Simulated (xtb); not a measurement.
xtb input (GFN2-xTB):

```bash
xtb mol.xyz --gfn 2 --ohess tight --chrg 0 --uhf 0
```
mol.xyz:
```
5

C     -0.36632694    -0.05057026     0.02982177
N      0.74668741    -0.57032528    -0.05230464
H     -1.29019052    -0.66869663    -0.00057688
H     -0.59670176     1.01727006     0.12840014
H      1.46502918     0.23890834     0.00828746
```

End of the output:

```
    mode    ω/cm⁻¹     T·S(HO)/kcal·mol⁻¹    T·S(FR)/kcal·mol⁻¹   T·S(vib)
Note: The following floating-point exceptions are signalling: IEEE_DENORMAL
normal termination of xtb
   ------------------------------------------------------------------------
   ------------------------------------------------------------------------

   temp. (K)  partition function   enthalpy   heat capacity  entropy
                                   cal/mol     cal/K/mol   cal/K/mol   J/K/mol
 298.15  VIB   1.02                   71.422      1.274      0.285
         ROT  0.185E+04              888.752      2.981     17.934
         INT  0.190E+04              960.174      4.255     18.220
         TR   0.151E+27             1481.254      4.968     36.016
         TOT                        2441.4283     9.2230    54.2356   226.9219

       T/K    H(0)-H(T)+PV         H(T)/Eh          T*S/Eh         G(T)/Eh
   ------------------------------------------------------------------------
    298.15    0.389066E-02    0.422496E-01    0.257691E-01    0.164805E-01
   ------------------------------------------------------------------------

         :::::::::::::::::::::::::::::::::::::::::::::::::::::
         ::                  THERMODYNAMIC                  ::
         :::::::::::::::::::::::::::::::::::::::::::::::::::::
         :: total free energy          -6.519078130475 Eh   ::
         ::.................................................::
         :: total energy               -6.535558640323 Eh   ::
         :: zero point energy           0.038358945501 Eh   ::
         :: G(RRHO) w/o ZPVE           -0.021878435653 Eh   ::
         :: G(RRHO) contrib.            0.016480509848 Eh   ::
         :::::::::::::::::::::::::::::::::::::::::::::::::::::

optimized geometry written to: xtbopt.xyz

           -------------------------------------------------
          | TOTAL ENERGY               -6.535558640323 Eh   |
          | TOTAL ENTHALPY             -6.493309031237 Eh   |
          | TOTAL FREE ENERGY          -6.519078130475 Eh   |
          | GRADIENT NORM               0.000271576619 Eh/α |
          | HOMO-LUMO GAP               3.613764634439 eV   |
           -------------------------------------------------

------------------------------------------------------------------------
------------------------------------------------------------------------
 total:
 SCF:
 ANC optimizer:
 analytical hessian:
```
